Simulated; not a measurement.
Consider the ligand exchange at a B–C bond: `BC(O)(F)Cl` + `[SiH3]C[AsH2]` → `B[AsH]C[SiH3]` + `OC(F)Cl`.

Calculated with an electronic-structure code (gas phase, PBE0-D4/def2-TZVP geometries, no zero-point term in ΔE). CCSD(T)/CBS adds triple-zeta CCSD(T) − MP2 to the extrapolated MP2 energy (def2 sets, frozen cores). DFT in def2-TZVPP. For As outer-core shells are correlated without core-valence functions, which leaves a few kJ/mol of doubt a bond. Scalar relativity is left out up to krypton. Each species was taken in one conformer, which may not be the lowest. Close contacts that the SMILES don't draw, and that count in the energies: O···B 1.81 Å in `BC(O)(F)Cl`.

```tsv
level	ΔE (kJ/mol)	difference from CCSD(T)/CBS
PBE-D4	-47.3	8.4
PBE0-D4	-53.9	1.8
ωB97X-V	-48.8	6.9
PBE	-46.5	9.2
PBE0	-52.9	2.8
MP2/def2-TZVPP	-54.2	1.5
SCS-MP2/def2-TZVPP	-53.3	2.4
SCS-MP2/def2-QZVPP	-54.6	1.1
MP2/CBS(def2)	-56.4	-0.7
CCSD/CBS(def2)	-58.3	-2.6
CCSD(T)/CBS	-55.7	0
```

Largest T1 diagnostic among the species: 0.014.

From PBE to PBE0 (25 % exact exchange), in def2-TZVPP and without D4, ΔE moves by −6.5 kJ/mol. In def2-TZVPP, CCSD(T) changes the Hartree–Fock value by +21.5 kJ/mol (the triples alone add +2.7 kJ/mol) and MP2 changes it by +20.7 kJ/mol.

CCSD(T)/CBS has its own doubt, a few kJ/mol and more with outer-core shells, so smaller differences from it don't rank the levels.

Wall times of runs on species here (6 to 12 atoms): PBE-D4/def2-TZVPP single point (4 runs), 1.5 to 3.7 s each on 2 to 4 threads; PBE0-D4/def2-TZVP vibrational analysis (3 runs), 47 s to 3.5 min each on 2 threads. They ran on Arm Neoverse V1 or Arm Neoverse V2. The hosts were shared with other jobs. The program was a development build.
